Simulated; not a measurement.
A set of 12 reactions (bond dissociation), with CCSD(T)/CBS values in kJ/mol:

```tsv
reaction	ΔE
`IC(I)I` → `I[CH]I`• + I•	239.6
`CCB(C)[SiH3]` → `C[B]CC`• + `[SiH3]`•	365.1
`ClCI` → `[CH2]I`• + Cl•	348.4
`[F][GeH2][C](F)(F)F` → `F[C](F)F`• + `[F][GeH2]`•	340.1
`[CH3][Mg][N](C)C` → `[CH3]`• + `C[N](C)[Mg]`•	291.9
`C[CH](C)[GaH2]` → `C[CH]C`• + `[GaH2]`•	313.0
`[Cl][GeH2][Br]` → Cl• + `[GeH2][Br]`•	417.2
`[OH][Ga]([F])[Br]` → Br• + `[OH][Ga][F]`•	397.6
`[NH2][Al]([F])[SH]` → `[NH2][Al][F]`• + `[SH]`•	414.6
`[CH3][SbH][CH2]N` → `[CH2]N`• + `[CH3][SbH]`•	221.8
`[OH][In]([SH])[Cl]` → Cl• + `[OH][In][SH]`•	391.1
`O[SiH2][SiH2]S` → `[SH]`• + `O[SiH2][SiH2]`•	375.6
```

Computed with an electronic-structure code on PBE0-D4/def2-TZVP structures; ΔE is electronic, products minus reactants. CCSD(T)/CBS is the MP2 limit (def2-TZVPP, def2-QZVPP) plus CCSD(T) − MP2 in def2-TZVPP, frozen cores. This one scheme is used for every species, atoms too. DFT in def2-TZVPP. B3LYP here is the variant with VWN-RPA as its local correlation; programs differ in this. Open shells (•) are unrestricted, without spin–orbit coupling. Spin–orbit coupling would lower the free atoms: a little for Cl; clearly for Br; strongly for I. Elements past krypton have def2 core potentials. For Br, Ga, Ge, I, In, Mg, Sb outer-core shells are correlated without core-valence functions, so the limit isn't a true one: a few kJ/mol of doubt a bond, and 10 to 20 or more in all where bonds break to atoms. Scalar relativity is left out up to krypton. Each species was taken in one conformer, which may not be the lowest.

(1) Give the mean, mean absolute and largest difference (level minus CCSD(T)/CBS, kJ/mol) for: PBE-D4, PBE0-D4, ωB97X-V, B2PLYP, PBE0, B3LYP, HF/def2-TZVPP, MP2/def2-TZVPP, SCS-MP2/def2-TZVPP, CCSD(T)/def2-TZVPP, HF/def2-QZVPP, MP2/def2-QZVPP, MP2/CBS(def2), CCSD/CBS(def2). (Estimate.)

The largest T1 diagnostic in the set is 0.020, for `[OH][In][SH]`• (customary mark 0.045).

CCSD(T)/CBS is a level of theory with its own doubt, and the functionals carry their triple-zeta basis error, so these figures describe this set and don't rank the functionals.

Answers

(1) The calculation gave: 
| level | mean | mean absolute | largest |
| --- | --- | --- | --- |
| PBE-D4 | -17.3 | 18.2 | -32.7 |
| PBE0-D4 | -19.8 | 19.8 | -33.4 |
| ωB97X-V | -8.4 | 8.9 | -28.7 |
| B2PLYP | -26.1 | 26.1 | -35.5 |
| PBE0 | -26.1 | 26.1 | -42.4 |
| B3LYP | -41.1 | 41.1 | -57.8 |
| HF/def2-TZVPP | -126.6 | 126.6 | -167.3 |
| MP2/def2-TZVPP | 1.4 | 6.6 | -17.0 |
| SCS-MP2/def2-TZVPP | -6.0 | 6.2 | -18.6 |
| CCSD(T)/def2-TZVPP | -16.3 | 16.3 | -26.4 |
| HF/def2-QZVPP | -127.5 | 127.5 | -167.6 |
| MP2/def2-QZVPP | 10.4 | 11.4 | 31.2 |
| MP2/CBS(def2) | 17.7 | 17.7 | 42.5 |
| CCSD/CBS(def2) | -10.4 | 10.4 | -17.9 |

Wall times of runs on species here (2 to 16 atoms): PBE-D4/def2-TZVPP single point (30 runs), 0.45 to 18 s each on 2 to 4 threads; PBE0-D4/def2-TZVPP single point (30 runs), 0.35 to 9.5 s each on 2 to 4 threads; MP2/def2-QZVPP single point (24 runs), 4.9 to 46 s each on 2 to 4 threads, plus one NVIDIA H100 GPU for one of the runs; CCSD(T)/def2-QZVPP single point (6 runs), 5.5 s to 1.8 min each on 2 threads, plus one NVIDIA H100 GPU for 2 of the runs; CCSD(T)/def2-TZVPP single point (30 runs), 1.1 s to 10 min each on 2 to 4 threads, plus one NVIDIA H100 GPU for 3 of the runs; PBE0-D4/def2-TZVP vibrational analysis (25 runs), 3.1 s to 4.9 min each on 2 to 4 threads. They ran on various AMD EPYC, Arm Neoverse and Intel Xeon processors (where recorded). Some hosts and some GPUs were shared, and the program was a development build.
